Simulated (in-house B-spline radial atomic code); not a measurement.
The outermost shell (largest non-relativistic mean radius) with and without relativity; Dirac values are averaged over j. Computed with a B-spline radial code for spherical atoms: non-relativistic Hartree-Fock and Dirac-Hartree-Fock, averages of the configuration (point nuclei without relativity, finite nuclei with it).

For ions that NIST doesn't list, the configuration is carried over from the isoelectronic series.

```csv
ion,configuration,outermost shell,radius non-relativistic (bohr),radius Dirac (bohr),radius change (%),level non-relativistic (eV),level Dirac (eV),spin-orbit splitting (eV)
B3+,1s2,1s,0.32449,0.32436,-0.039967,-259.650,-259.73,-
Ar3+,[Ne] 3s2 3p3,3p,1.4054,1.4042,-0.085708,-57.135,-57.144,0.24799
Cu3+,[Ar] 3d8,?,?,?,?,?,?,?
Kr3+,[Ar] 3d10 4s2 4p3,4p,1.6839,1.6755,-0.49985,-49.211,-49.344,0.88747
Tc3+,[Kr] 4d4,4d,1.5015,1.5144,0.85594,-42.085,-41.534,0.32498
Tm3+,[Xe] 4f12,5p,1.4707,1.4217,-3.3331,-61.007,-63.227,6.5913
Os3+,[Xe] 4f14 5d5,?,?,?,?,?,?,?
Hg3+,[Xe] 4f14 5d9,?,?,?,?,?,?,?
Cm3+,[Rn] 5f7,6p,1.7545,1.6438,-6.3099,-52.406,-56.867,13.369
Ts3+,[Rn] 5f14 6d10 7s2 7p2,7p,2.617,2.4158,-7.6884,-32.758,-35.476,11.444
Og3+,[Rn] 5f14 6d10 7s2 7p3,7p,2.5089,2.3195,-7.5493,-34.788,-37.769,13.337
```

(1) Fill in the row of Cu3+.

(2) Fill in the row of Os3+.

(3) Fill in the row of Hg3+.

## Answers

(1) outermost shell: 3d; radius non-relativistic (bohr): 0.84224; radius Dirac (bohr): 0.84555; radius change (%): 0.39251; level non-relativistic (eV): -60.930; level Dirac (eV): -60.513; spin-orbit splitting (eV): 0.35443.

(2) outermost shell: 5d; radius non-relativistic (bohr): 1.5757; radius Dirac (bohr): 1.6001; radius change (%): 1.5476; level non-relativistic (eV): -42.185; level Dirac (eV): -40.901; spin-orbit splitting (eV): 1.195.

(3) outermost shell: 5d; radius non-relativistic (bohr): 1.3583; radius Dirac (bohr): 1.3752; radius change (%): 1.2466; level non-relativistic (eV): -50.973; level Dirac (eV): -49.456; spin-orbit splitting (eV): 2.1628.

Timing: 22 timed runs behind this took 0.02 to 2.3 s of wall time each (median 0.23 s), on one thread (processor not recorded).
